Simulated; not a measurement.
C5H5, charge +1, singlet, at a GFN2-xTB geometry (a state made from the parent by changing its charge); the program with BCCD(T)/6-311G**.

The program was given this input:
Input:
```yaml
crystal:
  periodic: [false, false, false]
  atoms:
    - {symbol: C, position_ang: [-0.53205616, -0.86345666, 0.14388559]}
    - {symbol: C, position_ang: [0.60418263, -1.18011352, -0.35438501]}
    - {symbol: C, position_ang: [1.05943595, 0.25463779, -0.27272510]}
    - {symbol: C, position_ang: [0.08461013, 1.12149630, 0.09047123]}
    - {symbol: C, position_ang: [-1.19724398, 0.37659824, 0.36352611]}
    - {symbol: H, position_ang: [1.17786828, -2.03625580, -0.63843588]}
    - {symbol: H, position_ang: [2.10066614, 0.46260954, -0.46133939]}
    - {symbol: H, position_ang: [0.18898738, 2.18084087, 0.24823848]}
    - {symbol: H, position_ang: [-2.00355871, 0.58350347, -0.34606612]}
    - {symbol: H, position_ang: [-1.57753439, 0.55432895, 1.37296595]}
basis:
  gaussian:
    orbitals: 6-311G__.json
total_charge: 1
magnetization: {spin_polarized: false}
correlation: {method: bccd_t}
```
The basis file holds 6-311G** in the JSON format of the Basis Set Exchange.

Problem. What does the program print? Leave out banner, timings and long lists.

Solution. 
```
Functional definition: HF
965 factors; integrals over basis functions are off by at most 1.1e-3 eV
mean field evaluation 1: about -5216.5996 eV, gradient 3.9e1 eV
mean field evaluation 2: about -5216.7503 eV, gradient 3.9e1 eV
mean field evaluation 4: about -5220.9881 eV, gradient 4.3e0 eV
mean field evaluation 8: about -5221.0916 eV, gradient 6.9e-1 eV
mean field evaluation 16: about -5216.5997 eV, gradient 3.9e1 eV
mean field evaluation 32: about -5212.9857 eV, gradient 4.3e1 eV
mean field -5221.09910660 eV, -191.8718531796 hartree, gradient 6.4e-6 eV, S^2 0.000000; 1 other end points of the search recorded, 0 dependent functions left out; unrestricted orbitals would lower it
5 core orbitals not correlated
reference -5221.09910660 eV, -191.8718531796 hartree; 12, 12 occupied and 103, 103 virtual orbitals, 965 factors
second order -18.01907659 eV of doubles, -0.00000000 eV of singles
cycle   1  -18.35654778 eV  change   -3.4e-1 eV  update   1.2e-1
cycle   2  -18.91308460 eV  change   -5.6e-1 eV  update   3.9e-2
cycle   3  -19.04391315 eV  change   -1.3e-1 eV  update   2.4e-2
cycle   4  -19.03426831 eV  change    9.6e-3 eV  update   9.1e-3
cycle   5  -19.02185969 eV  change    1.2e-2 eV  update   4.5e-3
cycle   6  -19.02144727 eV  change    4.1e-4 eV  update   2.0e-3
cycle   7  -19.01965940 eV  change    1.8e-3 eV  update   9.5e-4
cycle   8  -19.01920123 eV  change    4.6e-4 eV  update   4.5e-4
cycle   9  -19.01924691 eV  change   -4.6e-5 eV  update   2.7e-4
cycle  10  -19.01925709 eV  change   -1.0e-5 eV  update   1.8e-4
cycle  11  -19.01922826 eV  change    2.9e-5 eV  update   1.1e-4
cycle  12  -19.01928658 eV  change   -5.8e-5 eV  update   6.4e-5
cycle  13  -19.01929069 eV  change   -4.1e-6 eV  update   3.6e-5
cycle  14  -19.01930665 eV  change   -1.6e-5 eV  update   1.9e-5
perturbative correction -0.99565430 eV, -0.0365896206 hartree
Total energy: -5241.11406755 eV, -192.6073894279 hartree
```
